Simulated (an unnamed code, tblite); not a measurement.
Removing an electron: (MeBe-mu-F)2 (C2H6Be2F2). Charge 0, multiplicity 1. Geometry: r2SCAN-D4/def2-SVP. The unnamed code, gas phase; energy differences of separate SCF runs; the oxidised species was run as a doublet alone.

```csv
atom,x (Å),y (Å),z (Å)
Be1,0.598,0.971,0.077
C2,1.475,2.402,0.137
F3,-0.767,0.431,0.701
Be4,-0.595,-0.975,-0.033
C5,-1.477,-2.401,-0.134
F6,0.773,-0.437,-0.654
H7,1.162,3.067,0.960
H8,1.369,2.988,-0.795
H9,2.560,2.226,0.256
H10,-2.078,-2.445,-1.062
H11,-0.832,-3.297,-0.152
H12,-2.188,-2.528,0.700
```

The xTB rows come from tblite.

(1) Estimate orbital energies and vertical ionisation energies at: GFN1-xTB; GFN2-xTB; PBE-D4/def2-TZVP; r2SCAN-D4/def2-TZVP; PBE0-D4/def2-TZVP.

Results:

(1) 
| level | −HOMO (eV) | vertical IE (eV) | −LUMO (eV) | HOMO–LUMO gap (eV) |
| --- | --- | --- | --- | --- |
| GFN1-xTB | 11.36 | 14.18 | 5.19 | 6.17 |
| GFN2-xTB | 10.72 | 13.65 | 4.97 | 5.75 |
| PBE-D4/def2-TZVP | 6.99 | 9.84 | 0.86 | 6.13 |
| r2SCAN-D4/def2-TZVP | 7.27 | 9.97 | 0.27 | 6.99 |
| PBE0-D4/def2-TZVP | 8.38 | 10.34 | 0.22 | 8.16 |

  Raw xTB energy differences between charge states are shifted by several eV; the methods need an empirical correction for them.

The unnamed code was a development build.
